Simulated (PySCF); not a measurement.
Predicted microwave data (PySCF 2.14.0, PBE0-D3(BJ)/def2-SVP geometry optimisation, gas phase) for one isomer of C5H6F2:

- Rotational constants: A = 4978, B = 1634, C = 1629 MHz
- Dipole components: |μa| = 0.84 D, |μb| = 0.03 D, |μc| = 1.95 D
- Inertial defect: -100.55 u·Å²
- κ: -1.00

Question: Which candidate fits, each taken in the one conformer that was computed?
A. `[CH2:1]=[CH:2][C@H:3]([F:4])[C:5](=[CH2:6])[F:7]` with C1–C2–C3–F4 -130°, C2–C3–C5–C6 117°
B. `[CH2:1]=[C:2]([F:3])/[C:4]([F:5])=[CH:6]/[CH3:7]` with C1–C2–C4–F5 0°
C. `CC#CC(C)(F)F`
D. `[F:1][CH2:2][C@H:3]([F:4])[CH:5]1[CH:6]=[CH:7]1` with F1–C2–C3–F4 -175°, C2–C3–C5–C6 -142°
E. `[CH2:1]=[CH:2][C@@H:3]1[CH2:4][C:5]1([F:6])[F:7]` with C1–C2–C3–C4 -142°
F. `[CH2:1]=[C:2]=[CH:3][C:4]([CH3:5])([F:6])[F:7]` with C2–C3–C4–C5 115°

Answer: F. It is C=C=CC(C)(F)F, point group C1. The candidates at the same level (rigid rotor, commonest isotopes):

```tsv
SMILES	A (MHz)	B (MHz)	C (MHz)	μa (D)	μb (D)	μc (D)	Δ (u·Å²)	point group	rotor
C=C(F)/C(F)=C/C	4713	1884	1357	0.70	0.18	0.01	-3.15	near Cs	asymmetric top
C=C[C@H](F)C(=C)F	3609	2248	1518	0.64	0.42	0.06	-31.84	C1	asymmetric top
C=C=CC(C)(F)F	4978	1634	1629	0.84	0.03	1.95	-100.55	C1	–
C=C[C@@H]1CC1(F)F	5111	1708	1612	1.13	1.08	0.95	-81.11	C1	near-prolate asymmetric top
FC[C@H](F)C1C=C1	3406	2384	1495	0.86	0.45	0.04	-22.33	C1	asymmetric top
CC#CC(C)(F)F	5081	1364	1353	2.19	1.92	0.01	-96.47	–	–
```

`C=C(F)/C(F)=C/C` has C 17 % too low; `CC#CC(C)(F)F` has C 17 % too low; `FC[C@H](F)C1C=C1` has B 46 % too high; `C=C[C@@H]1CC1(F)F` has B 5 % too high; `C=C[C@H](F)C(=C)F` has B 38 % too high. No structure here is proved a minimum.

Timing: 6 timed runs behind this (PBE0-D3(BJ)/def2-SVP geometry optimisation; inputs of 13 atoms) needed 35 to 71 s of wall time each (median 48 s), on one thread of various Arm Neoverse and Intel Xeon processors. The hosts were shared with other jobs.
